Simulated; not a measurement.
`NB(F)[CH2][GeH3]` + H₂ → `FB[CH2][GeH3]` + NH₃  (hydrogenolysis of a B–N bond)

Computed with an electronic-structure code on PBE0-D4/def2-TZVP structures; ΔE is electronic, products minus reactants. CBS: MP2 limit from def2 TZ/QZ plus the TZ coupled-cluster correction, frozen cores. This one scheme is used for every species. For Ge outer-core shells are correlated without core-valence functions, which leaves a few kJ/mol of doubt a bond. Scalar relativity is left out up to krypton. Each species was taken in one conformer, which may not be the lowest.

`NB(F)[CH2][GeH3]`:

Cartesian coordinates in Å:
```
N 0.109 1.831 -1.025
B 0.300 0.447 -1.047
F 1.373 -0.011 -1.721
C -0.619 -0.579 -0.314
Ge 0.124 -1.084 1.434
H -0.657 2.273 -0.551
H 0.741 2.467 -1.479
H -1.625 -0.194 -0.131
H -0.705 -1.502 -0.893
H -0.748 -2.172 2.086
H 0.151 0.145 2.362
H 1.557 -1.620 1.278
```

H₂:

```xyz
2

H    -0.364   -0.003    0.082
H     0.364    0.003   -0.082
```

`FB[CH2][GeH3]`:

Z-matrix (Å, degrees):
```
C
B 1 1.539
Ge 1 1.979 2 108.7
H 1 1.092 2 112.6 3 115.9
H 1 1.092 2 113.6 3 -117.9
F 2 1.330 1 119.9 3 92.8
H 2 1.201 1 123.7 3 -84.4
H 3 1.536 1 110.0 2 -61.7
H 3 1.537 1 110.2 2 58.8
H 3 1.537 1 108.5 2 178.4
```

NH₃:

Cartesian coordinates in Å:
```
N -0.273 0.068 0.012
H -0.069 -0.533 -0.777
H 0.314 0.888 -0.079
H 0.028 -0.422 0.845
```

| species | MP2/CBS(def2) energy (Eh) |
| --- | --- |
| `NB(F)[CH2][GeH3]` | -2297.71522 |
| H₂ | -1.16771 |
| `FB[CH2][GeH3]` | -2242.35426 |
| NH₃ | -56.48866 |

Question: Work out ΔE.

Answer: ΔE = (-2242.35426) + (-56.48866) − (-2297.71522) − (-1.16771) = 0.04001 Eh = +105.0 kJ/mol. CCSD(T)/CBS gives +100.7 kJ/mol.

Largest T1 diagnostic among the species: 0.012.

The D4 term adds +7.6 kJ/mol with B3LYP and +4.2 kJ/mol with PBE0; it sums over pairs of atoms, weighted by their polarisabilities, and B3LYP, whose exchange is more repulsive, gets the larger term. In def2-TZVPP, CCSD(T) changes the Hartree–Fock value by +12.4 kJ/mol (the triples alone add +2.9 kJ/mol) and MP2 changes it by +16.8 kJ/mol.

B3LYP here is the variant with VWN-RPA as its local correlation; programs differ in this.

Wall-clock times of runs on species here (2 to 12 atoms): PBE0-D4/def2-TZVPP single point (4 runs), 0.05 to 4.7 s each; PBE0-D4/def2-TZVP vibrational analysis (3 runs), 0.15 s to 2.4 min each; PBE0-D4/def2-TZVP relaxation (4 runs), 0.15 to 78 s each; CCSD(T)/def2-TZVPP single point (4 runs), 0.1 s to 7 min each. They ran on 2 to 4 threads of various AMD EPYC and Arm Neoverse processors (where recorded). Some hosts were shared, so the times are rough. The program was a development build.
